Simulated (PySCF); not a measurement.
The dipole of ZrCpMe3, `[CH3][Zr+]1234([CH3])([CH3])<-[cH]5[cH]->1[cH]->2[cH-]->3[cH]->45` from its density and from atomic charges.

Coordinates (PBE0-D3(BJ)/def2-SVP, Å) and charges (e) from the PBE0/pcSseg-1 (def2-TZVP on Zr) density (PySCF):

```tsv
atom	x	y	z	Mulliken	ESP-fitted
Zr1	-0.001	0.003	-0.449	+0.7391	+1.2648
C2	0.674	-1.011	1.755	-0.1219	-0.0955
C3	-0.742	-0.995	1.744	-0.1206	-0.2614
C4	-1.157	0.359	1.759	-0.1215	-0.1464
C5	-0.002	1.175	1.781	-0.1190	-0.1667
C6	1.133	0.327	1.779	-0.1200	-0.2446
H7	1.302	-1.902	1.725	+0.1231	+0.1221
H8	-1.395	-1.865	1.728	+0.1202	+0.1726
H9	-2.187	0.716	1.740	+0.1224	+0.1371
H10	0.009	2.264	1.789	+0.1219	+0.1426
H11	2.175	0.646	1.790	+0.1212	+0.1662
C12	2.075	0.023	-1.261	-0.7220	-0.8200
H13	2.618	0.964	-1.064	+0.1554	+0.1431
H14	1.958	-0.061	-2.361	+0.1555	+0.1719
H15	2.725	-0.809	-0.938	+0.1609	+0.1413
C16	-1.024	1.804	-1.274	-0.7186	-0.8069
H17	-2.088	1.900	-0.995	+0.1598	+0.1387
H18	-0.983	1.686	-2.376	+0.1585	+0.1667
H19	-0.530	2.761	-1.031	+0.1574	+0.1402
C20	-1.041	-1.771	-1.315	-0.7227	-0.8245
H21	-2.111	-1.847	-1.056	+0.1563	+0.1426
H22	-0.571	-2.742	-1.077	+0.1589	+0.1438
H23	-0.980	-1.637	-2.414	+0.1556	+0.1724
```

Question: What dipole does each set of charges give (1 e·Å = 4.803 D), and what does the density give?

Answer: The full density gives (0.00, -0.03, 0.93) D, 0.93 D in size; dipole vectors point from the negative to the positive end.

```
    scheme     μx     μy    μz  size (D)  share of the full size (%)  angle to the full dipole (°)
  Mulliken  -0.03   0.05  1.71      1.71                         184                             3
ESP-fitted   0.00  -0.02  0.84      0.84                          90                             1
```

Question: Which set comes closest?

Answer: Length of the difference vector: ESP-fitted 0.09 D, Mulliken 0.78 D. Closest: ESP-fitted. ESP charges are fitted to the potential around the molecule, whose slowest-falling term is the dipole's. The schemes that divide the density aren't constrained to reproduce the dipole.

Question: With the origin at the mean of the coordinates, (-0.006, 0.000, -0.001) Å, which are the largest single terms, by size, of the Mulliken dipole along the direction of the full one?

Answer: C16 +4.58, C20 +4.40, C12 +4.34, H18 -1.85, H23 -1.77 D; all 23 atoms together +1.71 D. The single terms depend on the origin, their sum doesn't.

Question: Give the size of the full dipole in other units.

Answer: 0.93 D = 0.365 au = 0.193 e·Å = 3.10 × 10⁻³⁰ C·m.

Isolated species at its PBE0-D3(BJ)/def2-SVP geometry, gas phase. Atoms past krypton carry effective core potentials; spin–orbit coupling is left out.

Time and hardware: the PBE0/pcSseg-1 Zr:def2-TZVP NMR shielding run behind this (23 atoms in its input) took 88 s of wall time on one thread of Arm Neoverse V1, with a peak memory of 1.3 GiB. The host was shared, so the time is rough.
